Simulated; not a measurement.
Consider the formal exchange of groups at a Zn–O bond: `FC[O][ZnH]` + `[BH2][Zn][SiH3]` → `[BH2][Zn][SiH2][ZnH]` + `OCF`.

Isolated molecules relaxed with PBE0-D4/def2-TZVP; ΔE leaves out vibrations. CCSD(T)/CBS is the MP2 limit (def2-TZVPP, def2-QZVPP) plus CCSD(T) − MP2 in def2-TZVPP, frozen cores. Functionals use def2-TZVPP. Scalar relativity is left out up to krypton. Each species was taken in one conformer, which may not be the lowest.

`FC[O][ZnH]`:

```xyz
7

F     0.408    0.526    1.138
C     0.480    0.852   -0.250
O    -0.144   -0.105   -0.954
Zn   -0.830   -1.423    0.084
H    -0.003    1.834   -0.336
H     1.553    0.919   -0.471
H    -1.464   -2.603    0.789
```

`[BH2][Zn][SiH3]`:

Cartesian coordinates in Å:
```
B -0.540 -0.571 2.433
Zn -0.099 -0.102 0.444
Si 0.407 0.432 -1.836
H -1.605 -0.334 2.933
H 0.251 -1.101 3.163
H 0.952 -0.739 -2.587
H -0.792 0.896 -2.595
H 1.426 1.518 -1.955
```

`[BH2][Zn][SiH2][ZnH]`:

```xyz
9

B    -3.026   -0.029    0.082
Zn   -0.972    0.138   -0.271
Si    1.376    0.310   -0.650
Zn    2.787   -0.521    1.064
H    -3.639   -1.037   -0.136
H    -3.685    0.877    0.514
H     1.742    1.743   -0.893
H     1.729   -0.405   -1.920
H     3.689   -1.076    2.210
```

`OCF`:

Cartesian coordinates in Å:
```
O 0.187 -0.635 0.856
C -0.053 -0.014 -0.341
F 0.875 0.981 -0.579
H -0.028 -0.033 1.574
H -1.037 0.467 -0.384
H 0.056 -0.766 -1.125
```

(1) Is it downhill or uphill in electronic energy at CCSD(T)/CBS, and by how much? (Estimate.)

(2) What do these levels give: PBE0-D4, ωB97X-V, B2PLYP, PBE, MP2/def2-QZVPP, CCSD/CBS(def2)? (An estimate is asked.)

Largest T1 diagnostic among the species: 0.016.

Answers

(1) The calculation gave: Uphill: ΔE = +32.1 kJ/mol.

(2) The program gave: PBE0-D4 15.7, ωB97X-V 35.7, B2PLYP 35.1, PBE 14.7, MP2/def2-QZVPP 35.5, CCSD/CBS(def2) 33.5 kJ/mol.

In def2-TZVPP, CCSD(T) changes the Hartree–Fock value by −9.8 kJ/mol (the triples alone add −1.4 kJ/mol) and MP2 by −8.6 kJ/mol.

Wall times of runs on species here (6 to 9 atoms): PBE0-D4/def2-TZVPP single point (4 runs), 0.9 to 3.4 s each on 2 to 4 threads, plus one NVIDIA H100 GPU for one of the runs; MP2/def2-QZVPP single point, 4.3 s on 2 threads; CCSD(T)/def2-TZVPP single point, 7.5 s on 2 threads; PBE0-D4/def2-TZVP vibrational analysis (3 runs), 24 s to 1.9 min each on 2 threads, plus one NVIDIA H100 GPU for one of the runs. They ran on AMD EPYC 7R13 or Arm Neoverse V1 (where recorded). Some hosts and some GPUs were shared with other jobs. The program was a development build.
